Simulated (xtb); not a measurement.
xtb input (GFN2-xTB):

```bash
xtb mol.xyz --gfn 2 --sp --chrg -1 --uhf 0
```
mol.xyz:
```
7

C      1.93247872    -0.08126440     0.33074858
C      0.69176641    -0.29335810     0.02596781
C     -0.61454548    -0.46758402    -0.12127848
O     -1.56059938     0.62372403    -0.10743010
H      2.60144646     0.10003207    -0.52662456
H     -1.13045468    -1.41076118    -0.23471314
H     -1.04439465     1.37417593     0.20815091
```

Output:

```
-----------------------------------------------------------
     |                   =====================                   |
     |                           x T B                           |
     |                   =====================                   |
     |                         S. Grimme                         |
     |          Mulliken Center for Theoretical Chemistry        |
     |                    University of Bonn                     |
      -----------------------------------------------------------

   xtb is free software: you can redistribute it and/or modify it under
   the terms of the GNU Lesser General Public License as published by
   the Free Software Foundation, either version 3 of the License, or
   (at your option) any later version.

   xtb is distributed in the hope that it will be useful,
   but WITHOUT ANY WARRANTY; without even the implied warranty of
   MERCHANTABILITY or FITNESS FOR A PARTICULAR PURPOSE.  See the
   GNU Lesser General Public License for more details.

   Cite this work as:
   * C. Bannwarth, E. Caldeweyher, S. Ehlert, A. Hansen, P. Pracht,
     J. Seibert, S. Spicher, S. Grimme, WIREs Comput. Mol. Sci., 2020, 11,
     e01493. DOI: 10.1002/wcms.1493

   for GFN2-xTB:
   * C. Bannwarth, S. Ehlert and S. Grimme., J. Chem. Theory Comput., 2019,
     15, 1652-1671. DOI: 10.1021/acs.jctc.8b01176
   for GFN1-xTB:
   * S. Grimme, C. Bannwarth, P. Shushkov, J. Chem. Theory Comput., 2017,
     13, 1989-2009. DOI: 10.1021/acs.jctc.7b00118
   for GFN0-xTB:
   * P. Pracht, E. Caldeweyher, S. Ehlert, S. Grimme, ChemRxiv, 2019, preprint.
     DOI: 10.26434/chemrxiv.8326202.v1
   for GFN-FF:
   * S. Spicher and S. Grimme, Angew. Chem. Int. Ed., 2020, 59, 15665-15673.
     DOI: 10.1002/anie.202004239

   for ALPB and GBSA implicit solvation:
   * S. Ehlert, M. Stahn, S. Spicher, S. Grimme, J. Chem. Theory Comput.,
     2021, 17, 4250-4261. DOI: 10.1021/acs.jctc.1c00471

   for ddCOSMO and CPCM-X implicit solvation:
   * M. Stahn, S. Ehlert, S. Grimme, J. Phys. Chem. A,
     2023, XX, XXXX-XXXX. DOI: 10.1021/acs.jpca.3c04382

   for DFT-D4:
   * E. Caldeweyher, C. Bannwarth and S. Grimme, J. Chem. Phys., 2017,
     147, 034112. DOI: 10.1063/1.4993215
   * E. Caldeweyher, S. Ehlert, A. Hansen, H. Neugebauer, S. Spicher,
     C. Bannwarth and S. Grimme, J. Chem. Phys., 2019, 150, 154122.
     DOI: 10.1063/1.5090222
   * E. Caldeweyher, J.-M. Mewes, S. Ehlert and S. Grimme, Phys. Chem. Chem. Phys.
     2020, 22, 8499-8512. DOI: 10.1039/D0CP00502A

   for sTDA-xTB:
   * S. Grimme and C. Bannwarth, J. Chem. Phys., 2016, 145, 054103.
     DOI: 10.1063/1.4959605

   in the mass-spec context:
   * V. Asgeirsson, C. Bauer and S. Grimme, Chem. Sci., 2017, 8, 4879.
[...]
             Fermi-level            0.0087925 Eh            0.2393 eV

 SCC (total)                   0 d,  0 h,  0 min,  0.005 sec
 SCC setup                      ...        0 min,  0.000 sec (  2.971%)
 Dispersion                     ...        0 min,  0.000 sec (  1.298%)
 classical contributions        ...        0 min,  0.000 sec (  0.887%)
 integral evaluation            ...        0 min,  0.001 sec ( 11.981%)
 iterations                     ...        0 min,  0.003 sec ( 57.952%)
 molecular gradient             ...        0 min,  0.001 sec ( 20.668%)
 printout                       ...        0 min,  0.000 sec (  3.907%)

         :::::::::::::::::::::::::::::::::::::::::::::::::::::
         ::                     SUMMARY                     ::
         :::::::::::::::::::::::::::::::::::::::::::::::::::::
         :: total energy             -12.049872550302 Eh    ::
         :: gradient norm              0.039372935240 Eh/a0 ::
         :: HOMO-LUMO gap              3.735432541908 eV    ::
         ::.................................................::
         :: SCC energy               -12.216718710553 Eh    ::
         :: -> isotropic ES            0.165472802845 Eh    ::
         :: -> anisotropic ES          0.007576318195 Eh    ::
         :: -> anisotropic XC          0.005560045370 Eh    ::
         :: -> dispersion             -0.003482407465 Eh    ::
         :: repulsion energy           0.166846160252 Eh    ::
         :: add. restraining           0.000000000000 Eh    ::
         :: total charge              -1.000000000000 e     ::
         :::::::::::::::::::::::::::::::::::::::::::::::::::::

           -------------------------------------------------
          |                Property Printout                |
           -------------------------------------------------

    * Orbital Energies and Occupations

         #    Occupation            Energy/Eh            Energy/eV
      -------------------------------------------------------------
         1        2.0000           -0.4727113             -12.8631
         2        2.0000           -0.3720996             -10.1253
         3        2.0000           -0.3489060              -9.4942
         4        2.0000           -0.3162572              -8.6058
         5        2.0000           -0.2841147              -7.7312
         6        2.0000           -0.2653030              -7.2193
         7        2.0000           -0.2502113              -6.8086
         8        2.0000           -0.2051588              -5.5827
         9        2.0000           -0.1433099              -3.8997
        10        2.0000           -0.1217282              -3.3124
        11        2.0000           -0.0598448              -1.6285 (HOMO)
        12                          0.0774298               2.1070 (LUMO)
Note: The following floating-point exceptions are signalling: IEEE_UNDERFLOW_FLAG IEEE_DENORMAL
normal termination of xtb
        13                          0.1012463               2.7551
        14                          0.2941945               8.0054
        15                          0.3546273               9.6499
        16                          0.4417800              12.0214
        17                          0.4786434              13.0245
        18                          0.6437591              17.5176
        19                          1.2817909              34.8793
      -------------------------------------------------------------
                  HL-Gap            0.1372746 Eh            3.7354 eV
             Fermi-level            0.0087925 Eh            0.2393 eV

     #   Z          covCN         q      C6AA      α(0)
     1   6 C        1.904    -0.328    41.383    10.389
     2   6 C        1.962    -0.150    35.315     9.597
     3   6 C        2.753    -0.029    28.705     8.773
     4   8 O        1.651    -0.527    23.474     6.540
     5   1 H        0.923    -0.112     5.987     3.826
     6   1 H        0.926    -0.087     5.120     3.538
     7   1 H        0.805     0.232     0.968     1.545

 Mol. C6AA /au·bohr⁶  :        795.424526
 Mol. C8AA /au·bohr⁸  :      18665.314037
 Mol. α(0) /au        :         44.209472

Wiberg/Mayer (AO) data.
largest (>0.10) Wiberg bond orders for each atom

 ---------------------------------------------------------------------------
     #   Z sym  total        # sym  WBO       # sym  WBO       # sym  WBO
 ---------------------------------------------------------------------------
     1   6 C    3.388 --     2 C    2.204     5 H    0.922     3 C    0.187
     2   6 C    3.940 --     1 C    2.204     3 C    1.666
     3   6 C    3.737 --     2 C    1.666     6 H    0.951     4 O    0.886
                             1 C    0.187
     4   8 O    1.919 --     7 H    0.932     3 C    0.886
     5   1 H    0.988 --     1 C    0.922
     6   1 H    0.992 --     3 C    0.951
     7   1 H    0.946 --     4 O    0.932
 ---------------------------------------------------------------------------

Topologies differ in total number of bonds
Writing topology from bond orders to xtbtopo.mol

molecular dipole:
                 x           y           z       tot (Debye)
 q only:       -0.627       0.351       0.142
   full:       -0.813       0.453      -0.193       2.416
molecular quadrupole (traceless):
                xx          xy          yy          xz          yz          zz
 q only:      -11.385       0.461       5.976      -1.196       0.466       5.409
  q+dip:      -10.856       2.113       6.270      -3.660       0.799       4.586
   full:      -12.241       1.371       7.675      -4.094       0.879       4.565

           -------------------------------------------------
          | TOTAL ENERGY              -12.049872550302 Eh   |
          | GRADIENT NORM               0.039372935240 Eh/α |
          | HOMO-LUMO GAP               3.735432541908 eV   |
           -------------------------------------------------

------------------------------------------------------------------------
------------------------------------------------------------------------
 total:
 SCF:
```
